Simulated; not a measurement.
Two structures of CH₇BBrN, singlet, reached by relaxing down either side of one saddle point (PBE0-D4/def2-TZVP). Energies are electronic, without zero-point energy. Computed with an electronic-structure code (basis: def2-TZVPP and def2-QZVPP); correlated methods freeze the cores. Filled d shells of the heavier atoms are correlated. The def2 sets are not built for correlating such inner shells, so the correlated values are less sure here. Extrapolation: Hartree–Fock as exp(−7.88 √X), correlation as X^−2.97. First:

```xyz
11
angstrom
B -1.2236 0.4854 0.7315
N -0.0759 -0.2764 0.5447
C 0.2213 -1.1353 -0.5838
H -1.3444 1.0951 1.7526
H -2.0382 0.5220 -0.1439
H 0.9852 1.4518 -0.1858
Br 2.0055 2.2855 -0.7587
H 0.5914 -0.3503 1.2990
H -0.5418 -0.9913 -1.3478
H 1.1965 -0.8980 -1.0185
H 0.2239 -2.1884 -0.2893
```

Second:

```
atom    x (Å)    y (Å)    z (Å)
  B1  -0.7372   1.0020   0.4902
  N2   0.3977  -0.1403   0.4716
  C3   0.3663  -1.0470  -0.6902
  H4  -0.6534   1.5528   1.5562
  H5  -1.7886   0.4666   0.2566
  H6   1.2996   0.3300   0.5152
 Br7  -0.2235   2.2826  -0.9990
  H8   0.3024  -0.6751   1.3317
  H9   0.4577  -0.4418  -1.5901
 H10   1.1756  -1.7761  -0.6401
 H11  -0.5967  -1.5539  -0.7019
```

(1) Which bonds change from the first to the second?

(2) Give the saddle point's structure and its height above each. (Judge from chemistry; the value comes from the calculation.)

The T1 diagnostic stays at or below 0.010.

Answers

(1) CH₆BN ([BH2][NH][CH3]) + HBr → BH₂Br ([BH2][Br]) + CH₅N ([CH3][NH2]) (still joined by a long B–N bond); bonds formed: B1–Br7, N2–H6; bonds broken: H6–Br7; bonds weakened to dative contacts: B1–N2.

(2) Computed: 0.623 eV above the first and 1.397 eV above the second (CCSD(T) at an estimated basis limit (MP2 extrapolated from triple and quadruple zeta, plus CCSD(T) − MP2 in triple zeta)).
B1  (-0.968, 0.703, 0.610)
N2  (0.216, -0.158, 0.452)
C3  (0.286, -1.187, -0.585)
H4  (-1.107, 1.261, 1.650)
H5  (-1.770, 0.708, -0.266)
H6  (0.798, 0.900, -0.001)
Br7  (0.929, 2.493, -0.590)
H8  (0.703, -0.405, 1.304)
H9  (-0.078, -0.758, -1.518)
H10  (1.318, -1.507, -0.727)
H11  (-0.328, -2.052, -0.328)
(Å)

Labels in which every atom is bracketed show which atoms are joined, not bond orders.

For scale, one of the runs: CCSD(T)/def2-TZVPP, 239 basis functions, launched by `dft run in.yaml --threads 8 --pin off --events-out ev --progress --plain --max-ram 19148MiB`. Hardware: 8 CPU threads of an Arm Neoverse V1, shared host. Wall time 99 s; peak host memory 4.8 GiB.
